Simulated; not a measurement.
A set of 12 reactions (redistribution), with CCSD(T)/CBS values in kJ/mol:

```json
{"reaction": "`[CH3][GeH2][TeH]` + `[CH3][AlH][CH2][GeH3]` → `[CH3][AlH][CH2][TeH]` + `[CH3][GeH2][GeH3]`", "ΔE": "41.6"}
{"reaction": "`C=CB[SiH2][SiH3]` + `C=CN[SiH2]Cl` → `[SiH3][SiH2]N[SiH2]Cl` + `C=CBC=C`", "ΔE": "-127.4"}
{"reaction": "`[OH][AlH][CH2]S` + `BO[SiH3]` → `B[O][AlH][CH2]S` + `O[SiH3]`", "ΔE": "-0.2"}
{"reaction": "`BS[SiH2][SiH2]C` + `F[SiH2]C(F)[SiH3]` → `C[SiH2][SiH2][SiH2]F` + `BSC(F)[SiH3]`", "ΔE": "82.3"}
{"reaction": "`OB[SiH]1C[SiH2]1` + `N[SiH2][AlH2]` → `[AlH2][SiH2][SiH]1C[SiH2]1` + `NBO`", "ΔE": "-131.2"}
{"reaction": "`[SiH3][SiH]1C=N1` + `CO[SiH2][GeH3]` → `[SiH3][SiH2][GeH3]` + `CO[SiH]1C=N1`", "ΔE": "-15.0"}
{"reaction": "`[CH3][GeH2][TeH]` + `[BH2][GaH][SiH2]C` → `[BH2][GaH][GeH2][CH3]` + `C[SiH2][TeH]`", "ΔE": "-16.5"}
{"reaction": "`[CH3][Ti]([F])([F])[F]` + `CC1=CC(C(F)(F)F)=[O+][Ti-]([OH])([Cl])([Cl])[O]1` → `CC1=CC(C(F)(F)F)=[O+][Ti-]([F])([F])([F])[O]1` + `[CH3][Ti]([OH])([Cl])[Cl]`", "ΔE": "-10.9"}
{"reaction": "`C[SiH2]O[SiH3]` + `CCOBO` → `CC[SiH2]O[SiH3]` + `COBO`", "ΔE": "24.8"}
{"reaction": "`C=C[SiH2]S` + `N[SiH2][AlH2]` → `C=C[SiH2][AlH2]` + `N[SiH2]S`", "ΔE": "-10.8"}
{"reaction": "`[CH3][SnH2][CH2][SiH3]` + `C=C(F)C[SiH3]` → `C=[C](F)[SnH2][CH3]` + `[SiH3]CC[SiH3]`", "ΔE": "47.6"}
{"reaction": "`S[SiH2][TeH]` + `O[SiH2]OCS` → `O[SiH2]O[SiH2]S` + `SC[TeH]`", "ΔE": "-100.1"}
```

Program: an electronic-structure code. Geometries: PBE0-D4/def2-TZVP. ΔE: electronic, gas phase. CCSD(T)/CBS adds triple-zeta CCSD(T) − MP2 to the extrapolated MP2 energy (def2 sets, frozen cores). This one scheme is used for every species. Functionals use def2-TZVPP. def2 core potentials past Kr. For Ga, Ge, Sn, Te, Ti outer-core shells are correlated without core-valence functions, which leaves a few kJ/mol of doubt a bond. Scalar relativity is left out up to krypton. Each species was taken in one conformer, which may not be the lowest. Close contacts that the SMILES don't draw, and that count in the energies: Te···Al 2.86 Å in `[CH3][AlH][CH2][TeH]`; H···Al 1.99 Å in `[AlH2][SiH2][SiH]1C[SiH2]1`.

(1) Give the mean, mean absolute and largest difference (level minus CCSD(T)/CBS, kJ/mol) for: PBE-D4, r2SCAN-D4, ωB97X-V, B2PLYP, PBE, HF/def2-TZVPP, MP2/def2-TZVPP, CCSD/def2-TZVPP, CCSD(T)/def2-TZVPP, HF/def2-QZVPP, MP2/def2-QZVPP, HF/CBS(def2), MP2/CBS(def2), CCSD/CBS(def2). (Best estimate.)

The largest T1 diagnostic in the set is 0.022, for `[CH3][Ti]([OH])([Cl])[Cl]` (customary mark 0.02).

CCSD(T)/CBS is a level of theory with its own doubt, and the functionals carry their triple-zeta basis error, so these figures describe this set and don't rank the functionals.

Results:

(1) Computed: 
| level | mean | mean absolute | largest |
| --- | --- | --- | --- |
| PBE-D4 | 1.8 | 9.0 | 27.1 |
| r2SCAN-D4 | 1.2 | 4.6 | 14.5 |
| ωB97X-V | 1.7 | 3.9 | 10.3 |
| B2PLYP | 1.9 | 2.7 | 9.8 |
| PBE | 2.7 | 8.6 | 30.7 |
| HF/def2-TZVPP | 3.0 | 9.9 | 32.4 |
| MP2/def2-TZVPP | 0.6 | 2.4 | 6.2 |
| CCSD/def2-TZVPP | 0.6 | 2.2 | 6.8 |
| CCSD(T)/def2-TZVPP | 0.5 | 1.0 | 2.9 |
| HF/def2-QZVPP | 2.8 | 10.3 | 33.4 |
| MP2/def2-QZVPP | 0.2 | 2.8 | 7.2 |
| HF/CBS(def2) | 2.7 | 10.3 | 33.5 |
| MP2/CBS(def2) | 0.0 | 2.9 | 7.7 |
| CCSD/CBS(def2) | 0.1 | 2.1 | 5.8 |

Wall-clock times of runs on species here (6 to 19 atoms): PBE-D4/def2-TZVPP single point (46 runs), 0.95 to 6 s each on 2 to 11 threads, plus one NVIDIA H100 GPU for 5 of the runs; r2SCAN-D4/def2-TZVPP single point (46 runs), 1.8 to 9 s each on 2 to 11 threads, plus one NVIDIA H100 GPU for 5 of the runs; wB97X-V/def2-TZVPP single point (46 runs), 2.2 to 16 s each on 2 to 11 threads, plus one NVIDIA H100 GPU for 5 of the runs; MP2/def2-QZVPP single point (44 runs), 3.8 to 55 s each on 2 to 11 threads, plus one NVIDIA H100 GPU for 6 of the runs; PBE0-D4/def2-TZVP relaxation (46 runs), 6 s to 2.1 min each on 2 to 11 threads, plus one NVIDIA H100 GPU for 6 of the runs; CCSD(T)/def2-TZVPP single point (46 runs), 3.6 s to 16 min each on 2 to 11 threads, plus one NVIDIA H100 GPU for 7 of the runs. They ran on various AMD EPYC, Arm Neoverse and Intel Xeon processors (where recorded). Some hosts and some GPUs were shared with other jobs. The program was a development build.
